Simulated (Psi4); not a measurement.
furan (C4H4O), singlet, geometry from GFN2-xTB.

Input for Psi4:
```
memory 2 GB

molecule mol {
0 1
O    -0.007985   -0.002511    1.150908
C    -0.007729    1.078552    0.354762
C     0.002839   -1.080090    0.350126
C     0.003161    0.710581   -0.954111
C     0.010099   -0.706412   -0.957154
H    -0.015720    2.039412    0.829826
H     0.004267   -2.043014    0.821059
H     0.005929    1.357590   -1.807037
H     0.019184   -1.349694   -1.812851
}

set {
  basis 6-311+g(2d,p)
  reference rks
}

energy('b3lyp')
print_variables()
```

### Question
What does this run give for the number of basis functions, nuclear repulsion energy, dipole moment, total energy?

### Answer

| Property | Result |
|---|---|
| number of basis functions | 159 |
| nuclear repulsion energy | 162.2115 Eh |
| dipole moment | 0.65 D |
| total energy | -230.0928 Eh |
